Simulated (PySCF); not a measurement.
## [Tl(CO)]3+ at several levels of theory

Computed with PySCF 2.14.0 (density fitting, no spin-orbit coupling) at the geometry relaxed with PBE0:

```xyz
3
[Tl(CO)]3+ (singlet)
Tl    0.0000    0.0000   -0.4123
C     0.0000    0.0000    1.8802
O     0.0000    0.0000    2.9898
```

| level | basis | state | HOMO (eV) | gap (eV) | charge on Tl1 (e) | dipole about the centre of mass (D) | largest force component (eV/Å) |
| --- | --- | --- | --- | --- | --- | --- | --- |
| PBE0 | Tl def2-SVP with ECP60, C def2-SVP, O def2-SVP | singlet | -32.71 | 4.78 | 2.10 | 4.14 | 0.00 |
| PBE0 | Tl def2-TZVP with ECP60, C def2-TZVP, O def2-TZVP | singlet | -32.59 | 4.72 | 2.14 | 4.38 | 0.47 |

Charges are Mulliken's, which hang on the basis. The relaxation used the grid (50, 194), these runs (75, 302) or, all-electron (x2c bases, spin-free X2C Hamiltonian), (99, 590).

A further run in the first row's basis gives HOMO (eV) -31.58, gap (eV) 2.59, charge on Tl1 (e) 2.04, dipole about the centre of mass (D) 5.18, largest force component (eV/Å) 2.62. Which level was it?
A. wB97X
B. BP86

B. The others give HOMO -35.02 eV (wB97X).

In the first row's basis the gap widens with exact exchange: 2.6 eV for BP86 (none); 4.8 eV for PBE0 (a fixed share); 9.5 eV for wB97X (rising or full at long range).

Of two of the runs behind this (PySCF; inputs of 3 atoms), the shorter took 1 s of wall time and the longer 1.1 s, on 2 threads of Arm Neoverse V2. The hosts were shared with other jobs, which can slow a run.
